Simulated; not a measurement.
Program: an electronic-structure code.

input.yaml

```yaml
crystal:
  periodic: [false, false, false]
  atoms:
    - { symbol: B, position_ang: [0.171683, 0.008513, -0.030591] }
    - { symbol: O, position_ang: [-0.031859, -0.478072, 1.285793] }
    - { symbol: H, position_ang: [-0.487273, 0.237898, 1.782252] }
    - { symbol: "N", position_ang: [1.334602, -0.242701, -0.761233] }
    - { symbol: H, position_ang: [2.024017, -0.89719, -0.452197] }
    - { symbol: H, position_ang: [1.451921, 0.051546, -1.705155] }
    - { symbol: F, position_ang: [-0.989463, 0.805707, -0.403341] }
magnetization:
  spin_polarized: true
  initial_magnetization: 1
basis:
  gaussian: { orbitals: def2-SVP }
hamiltonian:
  xc: revpbe
  dispersion: d4
md:
  timestep: 0.5
  n_steps: 25
  ensemble: nve
  temperature: 200.0
  initial_velocities: maxwell_boltzmann
  seed: 492307
```

Run as:

```bash
$ dft run input.yaml --threads 1 --pin off --max-ram 2048MiB --backend cpu --events-out ev --progress --plain --runs-dir out
```

What does the program answer?

The input was rejected before any iteration.

```
Error: a molecule whose nuclei and cores have a total charge of 32 cannot have a net charge of 0 together with 1 unpaired electrons
```

The revPBE-D4/def2-SVP dynamics run behind this (7 atoms in its input) lasted 0.03 s of wall time on one thread of Arm Neoverse V1. The host was shared, so the time is rough. The program was a development build.
